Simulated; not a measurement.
The cadmium ion Cd3+, 45 electrons, occupied as [Ar] 3d10 4s1.75 4p6 4d9 5d0.25 (fractional occupations, a model configuration).

Calculated with a radial shooting solver on a logarithmic mesh with Libxc functionals: scalar-relativistic Kohn-Sham, PBE, spin-polarised, spherical densities, point nucleus; open shells are filled with parallel spins first (spin-orbit coupling, left out, can overturn this in heavy ions).

Energy parts (hartree):
part                        energy
total                  -5591.12376
kinetic                 5818.16979
electron-nucleus      -13455.30357
Hartree                 2199.09612
exchange-correlation    -153.08609

Orbitals (lengths in bohr, moments of r in powers of bohr; <r^-3> diverges for s and p1/2; r(90%) holds 90 % of the orbital's charge):
orbital,occ.,eigenvalue (hartree),<r>,<1/r>,<r^-3>,r(90%)
1s up,1,-976.2778,0.03040,50.64,-,0.0546
1s down,1,-976.2749,0.03040,50.64,-,0.0546
2s up,1,-146.1845,0.1317,11.52,-,0.203
2s down,1,-146.1738,0.1316,11.52,-,0.203
2p up,3,-131.3175,0.1149,11.11,4068,0.187
2p down,3,-131.3088,0.1149,11.11,4068,0.187
3s up,1,-28.42839,0.3583,4.063,-,0.527
3s down,1,-28.42121,0.3582,4.063,-,0.527
3p up,3,-23.55213,0.3570,3.870,736.2,0.537
3p down,3,-23.54419,0.3570,3.870,736.1,0.537
3d up,5,-15.92333,0.3346,3.643,100.9,0.529
3d down,5,-15.91259,0.3346,3.643,100.9,0.528
4s up,1,-5.32425,0.8739,1.581,-,1.27
4s down,0.75,-5.28097,0.8741,1.581,-,1.27
4p up,3,-3.88025,0.9487,1.431,127.6,1.40
4p down,3,-3.83758,0.9494,1.430,127.5,1.40
4d up,5,-1.79100,1.181,1.124,11.66,1.83
4d down,4,-1.75235,1.185,1.121,11.58,1.84
5d up,0.25,-0.56278,3.721,0.3446,1.198,5.41

The highest occupied level is 5d up at -15.314 eV. The density falls to 0.001 e/bohr^3 at r = 3.28 bohr.

Time and hardware: the calculation behind this took 0.22 s on one thread (processor not recorded).
